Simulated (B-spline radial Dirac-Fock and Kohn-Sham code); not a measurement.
Method: ΔSCF Dirac-Fock with Breit, self-energy and vacuum polarisation, finite nucleus, configuration average. Computed with an atomic code on a B-spline grid. Free atoms and ions in their tabulated ground configurations, energies from the vacuum level.

Task: Order these levels by binding energy, lowest first.
A. Po²⁺ 5p1/2
B. Au⁴⁺ 4f5/2
C. Db³⁺ 6p3/2
D. At 5p1/2
E. Pt⁶⁺ 5d
F. Au⁶⁺ 5p1/2

Result: C (65.17 eV), E (90.16 eV), B (149.3 eV), D (154.5 eV), A (160.7 eV), F (169.7 eV).
